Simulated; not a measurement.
Reactions of `BC(F)([SiH3])[SiH3]`.

Calculated with an electronic-structure code (gas phase, PBE0-D4/def2-TZVP geometries, no zero-point term in ΔE). CCSD(T)/CBS adds triple-zeta CCSD(T) − MP2 to the extrapolated MP2 energy (def2 sets, frozen cores). This one scheme is used for every species, atoms too. Functionals use def2-TZVPP. No spin–orbit coupling; open shells (•) take unrestricted orbitals. Spin–orbit coupling would lower the free atoms: a little for B, C, F, Si. def2 core potentials past Kr. For In outer-core shells are correlated without core-valence functions, so the limit isn't a true one: a few kJ/mol of doubt a bond, and 10 to 20 or more in all where bonds break to atoms. Each species was taken in one conformer, which may not be the lowest.

| reaction | PBE0-D4 (kcal/mol) | MP2/CBS(def2) (kcal/mol) | r2SCAN-D4 (kcal/mol) |
| --- | --- | --- | --- |
| `BC(F)([SiH3])[SiH3]` + `CSC` → `CS[SiH3]` + `BC(C)(F)[SiH3]` | -13.8 | -13.4 | -13.9 |
| `BC(F)([SiH3])[SiH3]` + NH₃ → `NC(F)([SiH3])[SiH3]` + BH₃ | 21.2 | 21.1 | 21.4 |
| `BC(F)([SiH3])[SiH3]` + `C=CCO` → `C=CCO[SiH3]` + `BC(F)[SiH3]` | -16.1 | -18.1 | -17.5 |
| `BC(F)([SiH3])[SiH3]` + `[OH][In]([SH])[O][SiH3]` → `[SiH3][O][In]([SH])[O][SiH3]` + `BC(F)[SiH3]` | -20.2 | -22.3 | -21.2 |
| `BC(F)([SiH3])[SiH3]` + SiH₄ → `FC([SiH3])([SiH3])[SiH3]` + BH₃ | 13.3 | 11.2 | 13.8 |
| `BC(F)([SiH3])[SiH3]` + `O[SiH2]S` → `O[SiH2]S[SiH3]` + `BC(F)[SiH3]` | -13.6 | -13.8 | -13.3 |
| `BC(F)([SiH3])[SiH3]` → `FC([SiH3])B[SiH3]` | 2.4 | 6.4 | 3.3 |
| `BC(F)([SiH3])[SiH3]` → B• + C• + F• + 8 H• + 2 Si• | 1009.3 | 1018.1 | 1018.0 |
| `BC(F)([SiH3])[SiH3]` → `B[Si](C)(F)[SiH3]` | -47.7 | -48.0 | -47.3 |
| `BC(F)([SiH3])[SiH3]` + `[SiH3]S[SiH2]S` → `[SiH3]S[SiH2]S[SiH3]` + `BC(F)[SiH3]` | -15.8 | -16.2 | -15.0 |

Problem. Give the CCSD(T)/CBS values in the same order. (Best estimate.)

Solution. Computed: -12.9, 20.7, -17.7, -22.2, 11.4, -12.8, 5.1, 1012.8, -47.9, -14.8 kcal/mol.

Largest T1 diagnostic: 0.016, for `[OH][In]([SH])[O][SiH3]`.

Wall times of runs on species here (4 to 14 atoms): PBE0-D4/def2-TZVPP single point (20 runs), 0.45 to 9.5 s each on 2 to 4 threads, plus one NVIDIA H100 GPU for 3 of the runs; PBE0-D4/def2-TZVP vibrational analysis (11 runs), 3.5 s to 3.1 min each on 2 to 4 threads. They ran on various AMD EPYC, Arm Neoverse and Intel Xeon processors (where recorded). Some hosts and some GPUs were shared, and the program was a development build.
